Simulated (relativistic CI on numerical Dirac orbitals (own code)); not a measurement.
# Electric-dipole lines of Mt⁷³⁺

Calculated at this level of theory: Dirac-Coulomb-Breit CI, KLI orbitals optimised for each configuration, model QED (radiative potential, 1s self-energy scaled to tabulated hydrogen-like ionisation energies), unscaled Slater integrals (own radial code, finite nucleus).

CI space (outside the closed core [Ar] 3d10): 4s2 4p6, 4s2 4p5 4d, 4s2 4p5 4f, 4s 4p6 4d, 4s 4p6 4f, 4s2 4p5 5s, 4p6 4d 4f, 4s2 4p5 5p, 4s2 4p5 5d, 4s 4p6 5s, 4s2 4p5 5f, 4s2 4p5 5g, 4s 4p6 5p, 4s2 4p5 6s, 4p6 4f 5s, 4s 4p6 5d, 4s2 4p5 6p, 4s 4p6 5f, 4s 4p6 5g, 4s2 4p5 6d, 4s2 4p5 6f, 4p6 4d2, 4p5 4d3, 4p5 4d2 4f, 4p5 4d2 5s, 4p5 4d2 5p, 4p6 4f2, 4p5 4d 4f2, 4p5 4f3, 4p5 4f2 5s, 4p5 4f2 5p, 4p6 4d 5s, 4p5 4d 4f 5s, 4p5 4d 5s2, 4p5 4d 5s 5p. Double excitations out of closed p, d and f shells are left out; levels of such configurations are missing from the list, as are those of other unlisted configurations, and high levels can miss mixing partners. These lack a partner that the ground configuration has and come out too high: 4s2 4p5 5d, 4s2 4p5 5f, 4s2 4p5 5g, 4s2 4p5 6s, 4s2 4p5 6p.

```
λ vac (nm)                  Lower                   Upper   A (s⁻¹)  E lower (10³ cm⁻¹)  E upper (10³ cm⁻¹)
   0.49286       4s2 4p6 1S_0 [1]   4s2 4p5 5d 1P°_1 [47]  9.21e+13                 0.0             20289.6
   0.52080  4s2 4p5 4d 3F°_2 [18]   4s2 4p5 5f 3G_3 [233]  8.32e+13              8705.1             27906.3
   0.52195   4s2 4p5 4d 3P°_1 [3]    4s2 4p5 5f 3D_2 [56]  5.12e+13              2346.2             21505.1
   0.52239   4s2 4p5 4d 3D°_2 [5]    4s2 4p5 5f 3F_3 [57]  6.62e+13              2384.7             21527.5
   0.52275   4s2 4p5 4d 3F°_3 [4]    4s2 4p5 5f 3G_4 [55]  8.27e+13              2362.4             21492.1
   0.54955  4s2 4p5 4d 3P°_2 [20]   4s2 4p5 5f 3D_3 [241]  8.49e+13              9882.8             28079.7
   0.54975   4s2 4p5 4d 3F°_4 [6]    4s2 4p5 5f 3G_5 [58]  9.15e+13              3475.5             21665.6
   0.55004   4s2 4p5 4d 1D°_2 [7]    4s2 4p5 5f 1F_3 [60]  7.56e+13              3512.0             21692.7
   0.55018  4s2 4p5 4d 3F°_3 [21]   4s2 4p5 5f 3G_4 [242]  9.15e+13              9917.6             28093.5
   0.55162   4s2 4p5 4d 3D°_3 [8]    4s2 4p5 5f 3F_4 [61]  8.09e+13              3585.2             21713.7
   0.56035   4s2 4p5 4d 1P°_1 [9]    4s2 4p5 5f 1D_2 [59]  7.21e+13              3833.5             21679.5
   0.61143   4s2 4p5 4f 3G_3 [26]  4s2 4p5 5g 3H°_4 [357]  1.58e+14             12616.6             28971.6
   0.61205   4s2 4p5 4f 3D_1 [10]   4s2 4p5 5g 3F°_2 [68]  1.32e+14              6182.9             22521.4
   0.61328   4s2 4p5 4f 3D_2 [12]   4s2 4p5 5g 3F°_3 [70]  1.22e+14              6267.2             22573.1
   0.61342   4s2 4p5 4f 3G_4 [11]   4s2 4p5 5g 3H°_5 [69]  1.57e+14              6255.7             22557.8
   0.61363   4s2 4p5 4f 3F_3 [13]   4s2 4p5 5g 3G°_4 [71]  1.40e+14              6304.8             22601.2
   0.61413   4s2 4p5 4f 3F_2 [27]  4s2 4p5 5g 3G°_3 [369]  1.50e+14             12717.4             29000.7
   0.62323   4s2 4p5 4f 3G_4 [29]  4s2 4p5 5g 3H°_5 [384]  1.60e+14             13015.4             29060.9
   0.62343   4s2 4p5 4f 3D_3 [28]  4s2 4p5 5g 3F°_4 [381]  1.54e+14             13009.1             29049.5
   0.62417   4s2 4p5 4f 3G_5 [14]   4s2 4p5 5g 3H°_6 [72]  1.59e+14              6594.3             22615.6
   0.62426   4s2 4p5 4f 1F_3 [15]   4s2 4p5 5g 1G°_4 [73]  1.46e+14              6641.5             22660.5
   0.62515   4s2 4p5 4f 3F_4 [16]   4s2 4p5 5g 3G°_5 [75]  1.50e+14              6690.8             22686.9
   0.62565   4s2 4p5 4f 1D_2 [17]   4s2 4p5 5g 1F°_3 [74]  1.42e+14              6694.9             22678.2
   0.67542       4s2 4p6 1S_0 [1]   4s2 4p5 5s 1P°_1 [33]  4.67e+13                 0.0             14805.6
   0.75392   4s2 4p5 4d 3F°_3 [4]    4s2 4p5 5p 3D_2 [37]  2.60e+13              2362.4             15626.5
    1.1151       4s2 4p6 1S_0 [1]   4s2 4p5 4d 3D°_1 [19]  3.72e+13                 0.0              8967.6
    1.1990   4s2 4p5 4d 1D°_2 [7]     4s 4p6 4d 1D_2 [25]  1.56e+13              3512.0             11852.3
    1.2077   4s2 4p5 4d 3F°_3 [4]     4s 4p6 4d 3D_2 [23]  2.70e+13              2362.4             10642.6
    1.2083   4s2 4p5 4f 1F_3 [15]    4s 4p6 4f 1F°_3 [35]  1.40e+13              6641.5             14917.3
    1.2098   4s2 4p5 4f 3G_5 [14]    4s 4p6 4f 3F°_4 [34]  2.43e+13              6594.3             14860.4
    1.2098   4s2 4p5 4f 3G_4 [11]    4s 4p6 4f 3F°_3 [31]  2.52e+13              6255.7             14521.8
    1.2106   4s2 4p5 4d 3F°_4 [6]     4s 4p6 4d 3D_3 [24]  2.42e+13              3475.5             11735.9
    1.2110   4s2 4p5 4d 3D°_2 [5]     4s 4p6 4d 3D_2 [23]  1.00e+13              2384.7             10642.6
    1.2129   4s2 4p5 4d 3P°_1 [3]     4s 4p6 4d 3D_1 [22]  1.69e+13              2346.2             10590.9
    1.2186   4s2 4p5 4d 3D°_2 [5]     4s 4p6 4d 3D_1 [22]  1.61e+13              2384.7             10590.9
    1.2241   4s2 4p5 4f 3F_4 [16]    4s 4p6 4f 3F°_4 [34]  1.07e+13              6690.8             14860.4
    1.2269   4s2 4p5 4d 3D°_3 [8]     4s 4p6 4d 3D_3 [24]  1.06e+13              3585.2             11735.9
    2.4091      4p6 4d2 3F_2 [52]   4p6 4d 4f 3G°_3 [113]  8.64e+12             21253.8             25404.7
    2.4339   4s2 4p5 5p 3D_2 [37]   4s2 4p5 5d 3F°_3 [44]  6.67e+12             15626.5             19735.1
    2.5509   4s2 4p5 4d 3D°_2 [5]    4s2 4p5 4f 3F_3 [13]  1.56e+12              2384.7              6304.8
    2.5685   4s2 4p5 4d 3F°_3 [4]    4s2 4p5 4f 3G_4 [11]  1.89e+12              2362.4              6255.7
    2.6086       4s2 4p6 1S_0 [1]    4s2 4p5 4d 1P°_1 [9]  5.19e+12                 0.0              3833.5
    2.6747  4s2 4p5 5s 3P°_2 [32]    4s2 4p5 5p 3D_3 [39]  5.01e+12             14773.7             18512.4
    3.2064   4s2 4p5 4d 3F°_4 [6]    4s2 4p5 4f 3G_5 [14]  1.05e+12              3475.5              6594.3
    3.2200   4s2 4p5 4d 3D°_3 [8]    4s2 4p5 4f 3F_4 [16]  9.49e+11              3585.2              6690.8
```

Terms are leading LS components. Brackets give the number of a level in order of energy, since labels repeat. The list gives strong lines, with weight on those to low levels, without lines whose two gauges differ by over a factor of 2.5, among the lowest 400 of 2891 levels, so that lines to higher ones, which can be the strongest, are missing. Levels whose partners in the same complex of configurations lie outside the list can be far off, and so can their lines. Rates are taken at the computed energies, electric ones in the length gauge.

At this charge energies of transitions that change n are usually good to better than 1 %, and those within a shell (Δn = 0) to a few per cent.

LS names give the leading component of a level, which can be under half, so a name can repeat, a term be missing and a line seem to break the LS rules.

Timing: the calculation behind this took 4.7 s on one thread of Arm Neoverse V1. The host was shared with other jobs.
